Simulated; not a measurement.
Q: These are the eigenvalues of the occupied orbitals of an atom or ion with whole-number occupations (hartree). All-electron calculation, scalar-relativistic Kohn-Sham, exchange-only LDA, spin-polarised, spherical densities, point nucleus. Program: a radial shooting solver on a logarithmic mesh with Libxc functionals.

orbital  eigenvalue
1s up     -3855.339
1s down   -3855.323
2s up     -730.4076
2s down   -730.3982
2p up     -619.6552
2p down   -619.6463
3s up     -200.6240
3s down   -200.6149
3p up     -169.5052
3p down   -169.4960
3d up     -140.7686
3d down   -140.7597
4s up     -68.12366
4s down   -68.10627
4p up     -57.84105
4p down   -57.81970
4d up     -46.91814
4d down   -46.89207
4f up     -35.13638
4f down   -35.10772
5s up     -31.87008

Which element is it, and in what charge state? The configuration may be excited. Open shells, if any, are filled with parallel spins first.

A: Z = 88, radium, charge +27: Ra27+ in [Kr] 4d10 4f14 5s1. The list shows which subshells hold electrons but not how many an open one holds; the 1s level, -3855.3 hartree, gives Z - s = 87.8 by -(Z - s)^2/2, which with screening and relativity narrows Z to a few neighbours, and the depths of the outer levels then fix element, charge and occupations together.

Time and hardware: the calculation behind this took 0.24 s of wall time on one thread (processor not recorded).
